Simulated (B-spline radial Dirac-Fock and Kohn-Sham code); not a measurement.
**Auger decay of the 4s hole in Mt⁷⁺**

System: the Mt⁷⁺ ion in the configuration [Rn] 5f14 6d2 (predicted ground configuration).

Calculated with a radial B-spline solver, using a relativistic independent-particle model: LDA orbitals of the hole state, radiative multipoles to third order, Auger rates from the Coulomb interaction with a continuum orbital, Dirac-Fock energies. Kinetic energies are configuration averages from the vacuum level; the two-hole energies are estimated from single-hole states.

| transition | kinetic energy (eV) | width (meV) | share (%) |
| --- | --- | --- | --- |
| N1-N3O1 | 37.32 | 691 | 4.7 |
| N1-N2O6 | 58.27 | 1780 | 12.1 |
| N1-N2O7 | 63.37 | 1910 | 13.0 |
| N1-N3O2 | 142.8 | 916 | 6.2 |
| N1-N3O3 | 320.2 | 505 | 3.4 |
| N1-N4O1 | 405.3 | 359 | 2.4 |
| N1-N3O4 | 475.6 | 364 | 2.5 |
| N1-N3O5 | 502.0 | 452 | 3.1 |
| N1-N5O1 | 510.3 | 487 | 3.3 |
| N1-N3O7 | 693.2 | 321 | 2.2 |
| N1-N6N7 | 796.4 | 342 | 2.3 |
| N1-N7N7 | 827.9 | 306 | 2.1 |
| N1-N6O1 | 995.0 | 432 | 2.9 |
| N1-N7O1 | 1024.8 | 551 | 3.7 |
| N1-N6O3 | 1277.7 | 367 | 2.5 |
| N1-N7O3 | 1307.6 | 342 | 2.3 |

Coster-Kronig rates are the weakest part of this model and often come out 1.5 to 2.5 times too large. The listed channels hold 69 % of the non-radiative rate. Summed by principal shells, of 14.7 eV in all: NNO 76.0 %, NNP 10.5 %, NNN 7.9 %, NOO 4.6 %, NOP 0.9 %.
